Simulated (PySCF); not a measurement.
These are PBE-D3(BJ)/def2-TZVP // B3LYP-D3(BJ)/def2-SVP (PySCF 2.14.0) values and carry that method's errors. All species are isolated molecules in the gas phase. One relaxed conformer stands for a flexible species; it need not be the lowest. Excitations are Tamm–Dancoff values on a coarser integration grid. The basis has no diffuse functions, so Rydberg states are missing or too high.

Reference species (SMILES): `C[N](C)[Al]([N](C)C)[N](C)C` (neutral, multiplicity 1).

The HOMO is -4.65 eV. The LUMO comes out as -0.53 eV and the S1 excitation (TDA) is 4.16 eV.

Changed species: `C[N](C)[Al]([I])[N](C)C` (C–N–Al–I torsion -20°, I–Al–N–C torsion -20°) (1 of 3 N(CH3)2 replaced by I; the reference has 0 of 3 N(CH3)2 replaced by I).

**Question.** Predict the effect on the HOMO, LUMO and S1 excitation (TDA).

**Answer.** the HOMO drops by 0.34 eV, to -4.99 eV; the LUMO falls by 0.62 eV, to -1.15 eV; the S1 excitation (TDA) falls by 0.26 eV, to 3.90 eV.
